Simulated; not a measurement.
Relative stability

The two ends of one reaction step of CH8Cl2OSi2, singlet (PBE0-D4/def2-TZVP).

A:

```tsv
atom	x (Å)	y (Å)	z (Å)
Si1	-0.1965	-0.0792	-1.1096
Si2	0.8029	-1.6490	0.3173
Cl3	0.1937	-0.6410	-3.0588
Cl4	-2.2622	-0.1822	-0.8909
C5	0.3290	1.6836	-0.9024
H6	-0.7415	0.0314	2.8052
O7	-0.8180	0.4580	1.9485
H8	1.5558	-2.6392	-0.4996
H9	1.7557	-0.9727	1.2356
H10	-0.2294	-2.3734	1.1024
H11	1.4025	1.7720	-1.0867
H12	-0.2009	2.3221	-1.6123
H13	0.1150	2.0101	0.1168
H14	-1.7060	0.2595	1.6345
```

B:

Si1  (-1.419, 0.786, -0.575)
Si2  (1.676, -1.960, 0.931)
Cl3  (-1.263, -1.145, -1.259)
Cl4  (-2.961, 1.641, -1.623)
C5  (0.148, 1.706, -0.844)
H6  (0.791, -0.989, 1.622)
O7  (-1.760, 0.785, 1.014)
H8  (2.180, -1.358, -0.330)
H9  (2.830, -2.283, 1.810)
H10  (0.923, -3.202, 0.628)
H11  (0.960, 1.227, -0.295)
H12  (0.403, 1.723, -1.905)
H13  (0.040, 2.734, -0.491)
H14  (-2.550, 0.334, 1.317)
(Å)

Basis: def2-TZVPP; cores frozen in the correlated methods. B3LYP uses VWN-RPA correlation.

**Question.** Which structure is lower at CCSD(T), and by how much? (Judge from chemistry; the value comes from the calculation.)

**Answer.** Computed: B, by 1.079 eV (electronic energy, against the other). By their contacts, A is a complex of CH₆Cl₂Si₂ ([CH3][Si]([SiH3])([Cl])[Cl]) + H₂O and B is a complex of CH₄Cl₂OSi ([CH3][Si]([OH])([Cl])[Cl]) + SiH₄.

All methods give the same order:

```csv
method,E(B) − E(A) (eV)
SPW92,-0.839
PBE-D4,-0.839
BLYP-D4,-0.998
r2SCAN-D4,-1.039
B97M-V,-1.073
PBE0-D4,-0.916
B3LYP-D4,-1.052
r2SCAN0-D4,-1.062
BHLYP-D4,-1.132
CAM-B3LYP-D4,-1.133
wB97X-V,-1.053
wB97M-V,-1.088
B2PLYP,-1.132
PBE-QIDH,-1.040
RPA on PBE,-1.097
HF,-1.380
MP2,-1.115
CCSD,-1.122
CCSD(T),-1.079
```

The T1 diagnostic stays at or below 0.011.

Labels in which every atom is bracketed show which atoms are joined, not bond orders.

For scale, one of the runs: CCSD(T)/def2-TZVPP, 342 basis functions, launched by `dft run in.yaml --threads 4 --pin off --events-out ev --progress --plain --max-ram 66560MiB --backend cuda --devices 0, --max-vram 37GiB`. Hardware: 4 CPU threads of an AMD EPYC 7R13 and a share of one NVIDIA H100, shared host. Wall time 15 s; peak host memory 0.86 GiB.
